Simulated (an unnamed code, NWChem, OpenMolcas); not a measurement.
# Abstraction of Br: GeH2Br2 + C2H3F2 → GeH2Br + C2H3BrF2

Species: GeH2Br2 `[Br][GeH2][Br]`, singlet; C2H3F2 `[CH2]C(F)F`, doublet; GeH2Br `[GeH2][Br]`, doublet; C2H3BrF2 (2-bromo-1,1-difluoroethane) `FC(F)CBr`, singlet. A radical takes Br: the energy is the difference in strength between the Ge–Br bond broken and the C–Br bond made.

Shapes, held fixed at every level: PBE0-D4/def2-TZVP. Flexible molecules stand in one conformer, not always the lowest. Programs: unnamed code, NWChem 7.3.0, OpenMolcas 26.06. A level may come from different programs for different species; with the same settings they agree closely. Electronic energies: no zero-point or thermal term.

**Question.** Estimate ΔE of this reaction.

**Answer.** The highest level, CCSD(T)/def2-TZVPP, gives ΔE = +50.0 kJ/mol; the levels span +43.6 to +87.6. The column of differences is taken from that level and isn't an error. No measured value is set beside it here. Open shells run unrestricted. Relativity is left out for Br, Ge. Outer-core shells of Br, Ge are correlated in most correlated rows, in sets that cover them unevenly.

```csv
level,kind,ΔE (kJ/mol),less CCSD(T)/def2-TZVPP
MP2/def2-TZVPP,perturbation theory,+48.1,-1.9
HF/def2-TZVPP,Hartree–Fock,+87.6,+37.6
PBE0/def2-SVP,global hybrid,+44.7,-5.3
wB97M-V/def2-TZVPP,range-separated hybrid,+43.6,-6.4
wB97X-V/def2-TZVPP,range-separated hybrid,+50.2,+0.2
B2PLYP/def2-TZVPP,double hybrid,+51.3,+1.3
CCSD(T)/def2-TZVPP,coupled cluster or CI,+50.0,0.0
```
